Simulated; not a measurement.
`C=C[SiH]([SiH3])Cl` + CH₃NH₂ → `CN[SiH]([SiH3])Cl` + `C=C` at 700 K and 1 bar (ligand exchange at the Si–C bond).

Program: an electronic-structure code. Geometries: PBE0-D4/def2-TZVP. ΔE: electronic, gas phase. CCSD(T)/CBS adds triple-zeta CCSD(T) − MP2 to the extrapolated MP2 energy (def2 sets, frozen cores). This one scheme is used for every species. Each species was taken in one conformer, which may not be the lowest.

```json
{"species": "`C=C[SiH]([SiH3])Cl`", "CCSD(T)/CBS energy (Eh)": "-1118.27749", "H − E (kJ/mol)": "297.1", "S (J/(mol·K))": "522.3"}
{"species": "CH₃NH₂", "CCSD(T)/CBS energy (Eh)": "-95.75281", "H − E (kJ/mol)": "207.6", "S (J/(mol·K))": "296.6"}
{"species": "`CN[SiH]([SiH3])Cl`", "CCSD(T)/CBS energy (Eh)": "-1135.57158", "H − E (kJ/mol)": "334.4", "S (J/(mol·K))": "539.1"}
{"species": "`C=C`", "CCSD(T)/CBS energy (Eh)": "-78.48111", "H − E (kJ/mol)": "168.9", "S (J/(mol·K))": "268.4"}
```

H − E and S are ideal-gas, rigid-rotor, harmonic terms from PBE0-D4/def2-TZVP, for one conformer and one mirror image of each species. 1 Eh = 2625.50 kJ/mol, R = 8.31446 J/(mol·K).

Question: By hand: ΔE, ΔH, ΔS and ΔG.

Answer: ΔE = (-1135.57158) + (-78.48111) − (-1118.27749) − (-95.75281) = -0.02239 Eh = -58.8 kJ/mol. Δ(H − E) = 334.4 + 168.9 − 297.1 − 207.6 = -1.4, so ΔH = -60.2 kJ/mol. ΔS = 539.1 + 268.4 − 522.3 − 296.6 = -11.4 J/(mol·K). ΔG = -60.2 − 700 × (-11.4)/1000 = -52.2 kJ/mol.

Question: By hand: the equilibrium constant, and the temperature at which ΔG would vanish if ΔH and ΔS stayed fixed.

Answer: log₁₀ K = −ΔG/(RT ln 10) = 3.9. ΔG = 0 at ΔH/ΔS = 5281 K, far beyond where these terms or the molecules hold.

The number of gas molecules stays the same, so ΔS is small and ΔH decides. A doubt of 5 kJ/mol in ΔE shifts log₁₀ K by 0.4 here. Other conformers and mirror images would add mixing entropy, several J/(mol·K) or more a flexible species. These are equilibria of isolated gas molecules and say nothing of rates. Largest T1 diagnostic: 0.012 (customary marks: 0.02 for closed shells, 0.045 for open ones).

Wall times of runs on species here (6 to 13 atoms): PBE0-D4/def2-TZVP relaxation (4 runs), 2.9 to 32 s each; PBE0-D4/def2-TZVP vibrational analysis (4 runs), 12 s to 6.6 min each. They ran on 2 to 4 threads of AMD EPYC 7R13 or Intel Xeon Platinum 8581C (where recorded). Some hosts were shared, and the program was a development build.
